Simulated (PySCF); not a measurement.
Geometry:
| atom | x (Å) | y (Å) | z (Å) |
| --- | --- | --- | --- |
| Zr1 | -0.340 | 0.681 | -0.020 |
| C2 | -0.662 | 1.825 | -1.901 |
| C3 | -1.139 | 1.846 | 1.701 |
| O4 | 1.535 | 0.209 | 0.225 |
| Si5 | 2.335 | -1.253 | 0.282 |
| O6 | 1.200 | -2.458 | 0.137 |
| Si7 | -0.442 | -2.632 | -0.053 |
| O8 | -1.109 | -1.107 | -0.122 |
| H9 | -1.736 | 1.860 | -2.166 |
| H10 | -0.325 | 2.872 | -1.772 |
| H11 | -0.124 | 1.413 | -2.772 |
| H12 | -0.554 | 2.774 | 1.848 |
| H13 | -1.130 | 1.299 | 2.659 |
| H14 | -2.185 | 2.150 | 1.505 |
| H15 | 3.287 | -1.346 | -0.857 |
| H16 | 3.029 | -1.396 | 1.589 |
| H17 | -0.989 | -3.365 | 1.119 |
| H18 | -0.708 | -3.355 | -1.324 |

Geometry: PBE0-D3(BJ)/def2-SVP; GIAO absolute shieldings from PySCF 2.14.0 with density-fitted response routines, gas phase, scalar relativity only through the core potential, averaged over equivalent atoms.

At KT2/pcSseg-1 (def2-TZVP on Zr) (223 basis functions, 3.1 min wall time on 1 thread of an Intel Xeon, shared host):
```
                 atoms  σ (ppm)
                 C2/C3    149.9
                 O4/O8    -11.1
                    O6    227.0
               Si5/Si7    395.3
       H15/H16/H17/H18    25.88
H9/H10/H11/H12/H13/H14    30.38
```

Task: Estimate the result of repeating the calculation with PBE0/pcSseg-1 (def2-TZVP on Zr).

Result: 
```tsv
atoms	σ at PBE0/pcSseg-1 (def2-TZVP on Zr)	change
C2/C3	152.4	+2.5
O4/O8	9.9	+21.0
O6	240.9	+13.9
Si5/Si7	388.3	-7.0
H15/H16/H17/H18	26.20	+0.32
H9/H10/H11/H12/H13/H14	30.65	+0.27
```

The largest change is at O4/O8 (oxygen bonded to Si, Zr). Cost: 223 basis functions, 3 min wall time on 1 thread of an Intel Xeon, shared host.

Zr is described by an effective core potential, so it has no shielding of its own here; spin–orbit effects on the atoms bonded to it, which can be large, are absent, and the values of these neighbours are rough.
